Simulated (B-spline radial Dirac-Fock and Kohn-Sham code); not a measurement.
Model: multi-electron Dirac-Fock with separately optimised hole states, Breit and Lamb-shift corrections added in first order. Program: a B-spline atomic structure program. Free neutral atoms.

Q: Order these X-ray lines by photon energy, lowest first.
A. Hg Mβ
B. Tl Mζ1
C. Cd Lβ6
D. U Mβ
E. Au Mζ1
F. Cd Lα2

A: E (1655.7 eV), B (1774.1 eV), A (2284.9 eV), F (3127.8 eV), D (3338.9 eV), C (3422.2 eV).

Values without a named source are computed, but for edge energies of neutral atoms, which are taken from tables.
